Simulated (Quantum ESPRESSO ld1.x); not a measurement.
All-electron atom: Pa22+ in [Xe] 4f14 5d1. All-electron calculation, scalar-relativistic Kohn-Sham, LDA (Slater exchange, VWN5 correlation), spin-polarised, spherical densities, point nucleus; open shells are filled with parallel spins first. Program: ld1.x of Quantum ESPRESSO 7.5.

Radial electron density D(r) = 4 pi r^2 rho(r):

r (bohr),D(r) (e/bohr),spin D(r)
0.001071,22.99,-0.0000826
0.001406,32.42,-0.000115
0.001831,44.44,-0.000155
0.002384,59.47,-0.000204
0.00313,77.72,-0.000259
0.004075,96.75,-0.000312
0.005306,114.4,-0.000356
0.006965,127.3,-0.000380
0.009069,130.9,-0.000369
0.01181,125.5,-0.000257
0.0155,116.7,0.000334
0.02018,117.6,0.00281
0.02628,136.9,0.0116
0.0345,166.8,0.0382
0.04492,177.3,0.0985
0.05849,157.0,0.201
0.07678,139.5,0.306
0.09997,158.6,0.283
0.1302,167.9,0.0870
0.1709,125.5,0.0151
0.2225,103.4,0.388
0.2897,119.6,0.605
0.3803,95.16,0.106
0.4952,49.62,0.253
0.6448,28.71,1.51
0.8463,14.16,1.69
1.102,3.223,0.641
1.435,0.2494,0.0795
1.884,0.004537,0.00228

D(r) has 4 maxima, at r = 0.00878, 0.0428, 0.120, 0.299 bohr, and minima at 0.0176, 0.0762, 0.214 bohr, inside which lie 1.85, 10.85, 30.17 electrons.

Cost: the calculation behind this took 0.81 s of wall time on one thread (processor not recorded).
